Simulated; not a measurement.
Computed with an electronic-structure code on PBE0-D4/def2-TZVP structures; ΔE is electronic, products minus reactants. CBS: MP2 limit from def2 TZ/QZ plus the TZ coupled-cluster correction, frozen cores. This one scheme is used for every species. Functionals use def2-TZVPP. def2 core potentials past Kr. For Sn outer-core shells are correlated without core-valence functions, which leaves a few kJ/mol of doubt a bond. Each species was taken in one conformer, which may not be the lowest.

Reaction (ligand exchange at the Sn–F bond): `[NH2][SnH2][F]` + `C#CO` → `C#C[O][SnH2][NH2]` + H–F

`[NH2][SnH2][F]`:

```xyz
7

N    -0.944    0.320    0.821
Sn    0.681    0.038   -0.316
F     0.329   -1.379   -1.585
H    -1.763    0.633    0.318
H    -1.204   -0.472    1.392
H     1.950   -0.553    0.643
H     0.952    1.413   -1.273
```

`C#CO`:

```xyz
5

C     0.877   -0.649    0.220
C    -0.051    0.002   -0.167
O    -1.044    0.683   -0.660
H     1.698   -1.225    0.570
H    -1.480    1.188    0.037
```

`C#C[O][SnH2][NH2]`:

Cartesian coordinates in Å:
```
C 2.457 0.024 -0.686
C 1.414 0.620 -0.781
O 0.296 1.238 -0.872
Sn -1.345 0.155 -0.354
N -1.049 -0.634 1.458
H 3.400 -0.460 -0.629
H -2.546 1.348 -0.319
H -1.418 -1.076 -1.516
H -0.952 0.047 2.200
H -0.257 -1.262 1.499
```

H–F:

Cartesian coordinates in Å:
```
F 0.363 -0.238 0.153
H -0.363 0.238 -0.153
```

CCSD(T)/CBS gives +2.4 kJ/mol.

Problem. Another level gave +8.2 kJ/mol. Which?
A. MP2/def2-TZVPP
B. ωB97X-V/def2-TZVPP
C. HF/def2-TZVPP
D. PBE-D4/def2-TZVPP

Solution. D. PBE-D4 8.2, ωB97X-V 13.6, MP2/def2-TZVPP -4.9, HF/def2-TZVPP 20.1 kJ/mol.

Largest T1 diagnostic among the species: 0.014.

The D4 term adds −9.2 kJ/mol with B3LYP and −5.3 kJ/mol with PBE0; it sums over pairs of atoms, weighted by their polarisabilities, and B3LYP, whose exchange is more repulsive, gets the larger term. In def2-TZVPP, CCSD(T) changes the Hartree–Fock value by −18.9 kJ/mol (the triples alone add −3.7 kJ/mol) and MP2 changes it by −24.9 kJ/mol.

B3LYP here is the variant with VWN-RPA as its local correlation; programs differ in this.

CCSD(T)/CBS has its own doubt, a few kJ/mol and more with outer-core shells, so smaller differences from it don't rank the levels.

Wall-clock times of runs on species here (2 to 10 atoms): PBE-D4/def2-TZVPP single point (4 runs), 0.2 to 2.8 s each on 2 to 4 threads; wB97X-V/def2-TZVPP single point (4 runs), 0.4 to 9 s each on 2 to 4 threads; CCSD(T)/def2-TZVPP single point (4 runs), 0.25 s to 4.7 min each on 2 to 4 threads, plus one NVIDIA H100 GPU for one of the runs; PBE0-D4/def2-TZVP relaxation (4 runs), 0.76 to 95 s each on 2 to 4 threads. They ran on various AMD EPYC and Arm Neoverse processors (where recorded). Some hosts and some GPUs were shared with other jobs. The program was a development build.
